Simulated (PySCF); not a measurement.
## Correlation energy of Cm (curium, neutral)

[Rn] 5f8 6d1 7s1, one real determinant (an excited configuration). Calculation: PySCF 2.14, in cc-pVDZ-X2C; the spin-free X2C one-electron Hamiltonian (Gaussian nucleus). Frozen: [Xe] 4f14 5d10; 18 electrons correlated.

| level | correlation energy (mhartree) |
| --- | --- |
| CCSD | -515.64 |
| (T) | -18.65 |
| CCSD(T) | -534.29 |

Diagnostics: T1 = 0.015, D1 = 0.0717, largest double amplitude 0.033.

Question: Is a single reference adequate?

Answer: Yes, within this model without spin-orbit coupling: T1 lies below 0.03 and no double amplitude reaches 0.07.

The reference is one real determinant that mixes LS terms of this configuration.
